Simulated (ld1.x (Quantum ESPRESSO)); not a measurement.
# holmium (Ho) PAW: all-electron and pseudo phase curves

- Element: holmium
- Generator: ld1.x (Quantum ESPRESSO) 7.5
- Type: PAW
- Functional: PBE
- Relativity: scalar-relativistic
- Frozen core: [Kr] 4d10
- Valence charge: 21
- Reference configuration: 4f10 5s2 5p6 5d1 6s2 6p0
- Partial waves: 5s (bound): rcut 1.70, rcutus 1.90 bohr; 6s (bound): rcut 1.70, rcutus 1.90 bohr; 5p (bound): rcut 1.95, rcutus 2.25 bohr; 6p (bound, empty): rcut 1.95, rcutus 2.25 bohr; 5d (bound): rcut 2.70, rcutus 3.20 bohr; 5d channel at 0.2 Ry: rcut 2.70, rcutus 3.20 bohr; 4f (bound): rcut 0.65, rcutus 0.75 bohr; 4f channel at 3 Ry: rcut 0.65, rcutus 0.75 bohr
- Local potential: all-electron potential smoothed inside 0.60 bohr (lloc = -1)
- Core correction: Bessel-smoothed model core inside 0.60 bohr
- Augmentation charge: BESSEL, radius 0.65 bohr

The phase is arctan(r·u′/u) with u = r·R(r), unwrapped; energies in Ry, scanned from -6 to 5 Ry. A pole is an energy at which the radial function vanishes at the test radius. The pseudo phase is shifted by a multiple of π to meet the all-electron one at the reference energy, and phase errors are pseudo minus all-electron; the curves can meet again beyond the range given. Levels narrower than the energy grid can be missing from the lists of poles. Where the grid stepped over a known ghost or core level, its pole and its step of π were put in at the level’s energy. n/a: not evaluated, since a narrow level or a reset projector energy made the automatic matching unsafe.

Q: For each channel, where are the poles, and over which energies does the pseudopotential scatter like the atom?

A:

```
channel  radius (bohr)  reference energy (Ry)  poles, all-electron            poles, pseudo  unbroken range about the reference energy with phases within 0.05 rad  phase error 1 Ry above the reference energy (rad)
      s           3.50                  -0.32          -3.99, 0.88              -3.98, 0.88                                                              below 2.7                                             +0.001
      p           3.50                  -0.10          -2.11, 1.84              -2.11, 1.87                                                              below 3.7                                             +0.003
      d           3.50                  -0.16           0.18, 3.64  -5.14, 0.18, 1.50, 4.22                                                            -5.1 to 1.2                                             -0.003
      f           3.50                  -0.69                 2.38                     2.38                                                                    n/a                                                n/a
```

Note: ghost state, extra bound levels that the all-electron valence spectrum of the same l lacks: d at -69.9 eV (s, p not tested). A true bound ghost makes a file unfit for plane-wave use. Its overlap operator is not positive definite in a basis up to 400 Ry (lowest eigenvalue s -0.06, p -0.65), so the file is unfit for use: the generalised eigenproblem breaks down once the basis is large enough, and its test numbers describe a broken file.

Phases in the s channel:

```tsv
E (Ry)	all-electron	pseudo
-6.00	1.447	1.447
-5.48	1.440	1.440
-4.96	1.432	1.432
-4.44	1.421	1.421
-3.92	-1.715	-1.715
-3.40	-1.742	-1.742
-2.88	-1.762	-1.762
-2.36	-1.790	-1.790
-1.84	-1.834	-1.834
-1.32	-1.919	-1.919
-0.80	-2.163	-2.163
-0.28	-3.581	-3.581
0.24	-4.503	-4.503
0.76	-4.688	-4.687
1.28	-4.781	-4.779
1.80	-4.865	-4.861
2.32	-4.995	-4.982
2.84	-5.392	-5.314
3.36	-7.025	-6.817
3.88	-7.572	-7.523
4.40	-7.712	-7.687
4.92	-7.778	-7.760
```

Run time: the run behind this took 1.7 s on one thread (processor not recorded).
